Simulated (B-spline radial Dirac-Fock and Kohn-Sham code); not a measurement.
## Auger decay of the M2 hole in Sg⁺

System: Sg⁺, [Rn] 5f14 6d3 7s2 (predicted ground configuration).

Input of the calculation (task.json; shells as n, l, electrons):

```json
{"items": [{
  "Z": 106,
  "q": 1,
  "cfg": [[1, 0, 2], [2, 0, 2], [2, 1, 6], [3, 0, 2], [3, 1, 6], [3, 2, 10], [4, 0, 2], [4, 1, 6], [4, 2, 10], [4, 3, 14], [5, 0, 2], [5, 1, 6], [5, 2, 10], [5, 3, 14], [6, 0, 2], [6, 1, 6], [6, 2, 3], [7, 0, 2]],
  "A": 269,
  "rrms": 5.9666,
  "do": ["binding", "quiet", "decay"],
  "holes": ["K", "L1", "L2", "L3", "M1", "M2", "M3", "M4", "M5", "N1", "N2", "N3", "N4", "N5", "N6", "N7"]
}]}
```

Command: `python xray_run.py task.json out`

Level of theory: independent-particle radiative and Coulomb Auger rates from relativistic LDA hole-state orbitals, with Dirac-Fock energies; a radial finite-basis atomic code. Kinetic energies are configuration averages from the vacuum level; the two-hole energies are estimated from single-hole states.

```
transition  kinetic energy (eV)  width (meV)  share (%)
   M2-M4N1                94.31          822        4.8
   M2-M4N2                319.4          876        5.1
   M2-M3N5                575.7          335        2.0
   M2-M5N2                660.5          984        5.8
   M2-M4N3                858.1          327        1.9
   M2-M3N6               1032.9          439        2.6
   M2-M4N5               1297.7          649        3.8
   M2-M4N6               1759.2         2600       15.3
   M2-M4N7               1782.9         4160       24.4
   M2-M4O7               2553.0          493        2.9
```

Coster-Kronig rates are the weakest part of this model and often come out 1.5 to 2.5 times too large. The listed channels hold 68 % of the non-radiative rate. Summed by principal shells, of 17.1 eV in all: MMN 74.3 %, MMO 12.4 %, MNN 8.5 %, MNO 3.1 %, MMP 1.0 %, MNP 0.3 %.
